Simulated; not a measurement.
All-electron atom: Db XII in [Rn] 5f8. Method: scalar-relativistic Kohn-Sham, PBE, spin-polarised, spherical densities, finite nucleus; open shells are filled with parallel spins first (spin-orbit coupling, left out, can overturn this in heavy ions); Fermi nuclear charge, rms radius 5.96 fm (estimated from 0.836 A^(1/3) + 0.57 fm); computed with a radial shooting solver on a logarithmic mesh with Libxc functionals.

Normalised radial functions P(r) = r R(r), r in bohr:

r,5d down,6p up
0.001487,0.0002,0.0093
0.00229,0.0005,0.0179
0.0035,0.0015,0.0336
0.005348,0.0045,0.0613
0.008237,0.0134,0.1078
0.01259,0.0376,0.1717
0.01923,0.0985,0.2335
0.02963,0.2334,0.2281
0.04527,0.4491,0.0608
0.06917,0.6157,-0.2364
0.1066,0.3537,-0.2867
0.1628,-0.4659,0.2100
0.2488,-0.8073,0.4002
0.3832,0.3871,-0.4248
0.5856,1.4524,-0.4163
0.8948,0.9251,0.8408
1.378,0.1852,0.9791
2.106,0.0095,0.2582
3.218,0.0001,0.0132

5d down: eigenvalue -377.33 eV, 2 radial nodes at r = 0.130, 0.345 bohr, <r> = 0.658 bohr, 90 % of the charge inside 0.946 bohr. 6p up: eigenvalue -203.56 eV, 4 radial nodes at r = 0.0497, 0.140, 0.316, 0.680 bohr, <r> = 1.19 bohr, 90 % of the charge inside 1.67 bohr.

The run behind this took 0.47 s on one thread (processor not recorded).
